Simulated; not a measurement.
The numbers below are computed, except where a source is named.
Species: He II. Configuration: 2s1 (not the ground configuration).

Level of theory: scalar-relativistic Kohn-Sham, revPBE, spin-polarised, spherical densities, finite nucleus; open shells are filled with parallel spins first; Gaussian nuclear charge, rms radius 1.6755 fm (a radial shooting solver on a logarithmic mesh with Libxc functionals).

Energy parts (eV):
total: -14.258
kinetic: 14.141
electron-nucleus: -27.740
Hartree: 4.250
exchange-correlation: -4.909

Orbitals (lengths in bohr, moments of r in powers of bohr; r(max) is where P^2 peaks):
| orbital | occ. | eigenvalue (eV) | <r> | r(max) |
|---|---|---|---|---|
| 2s up | 1 | -11.3051 | 2.889 | 2.534 |

The highest occupied level is 2s up at -11.305 eV. Spin moment in Bohr magnetons: 1. The electron density at the nucleus is 0.3392 e/bohr^3 (large components only). The spin density at the nucleus is 0.3392 e/bohr^3 (2s 0.3392).

Run on one thread of a shared host, so times are rough (Arm Neoverse V2): 0.1 s of CPU time, 0.1 s wall, 43 iterations on 2189 mesh points.
